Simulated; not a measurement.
Charge is removed step by step from the 6d5/2 level of Mt, starting from [Rn] 5f14 6d(3/2: 4, 5/2: 3) 7s2. Method: Dirac Kohn-Sham, PBEsol, spin-unpolarised, spherical densities, point nucleus; computed with a radial shooting solver on a logarithmic mesh with Libxc functionals.

| removed (e) | E - E(0) (eV) | eigenvalue (eV) | E minus straight line (eV) |
|---|---|---|---|
| 0 | 0.000 | -4.862 | 0.000 |
| 0.125 | 0.674 | -5.921 | -0.489 |
| 0.25 | 1.481 | -7.005 | -0.844 |
| 0.375 | 2.426 | -8.113 | -1.062 |
| 0.5 | 3.510 | -9.244 | -1.140 |
| 0.625 | 4.738 | -10.396 | -1.076 |
| 0.75 | 6.110 | -11.570 | -0.866 |
| 0.875 | 7.631 | -12.763 | -0.508 |
| 1 | 9.302 | -13.975 | 0.000 |

Removing the whole electron costs 9.302 eV by Delta-SCF, against 4.862 eV from minus the eigenvalue at the starting occupation. Slater's transition state (half an electron removed) gives 9.244 eV. Integrating minus the eigenvalue over the occupation (Janak's theorem) gives 9.302 eV. The mean slope of the eigenvalue, de/dn, is 9.11 eV per electron.

Time and hardware: 9 timed runs behind this took 0.3 to 0.31 s of wall time each (median 0.31 s), on one thread (processor not recorded).
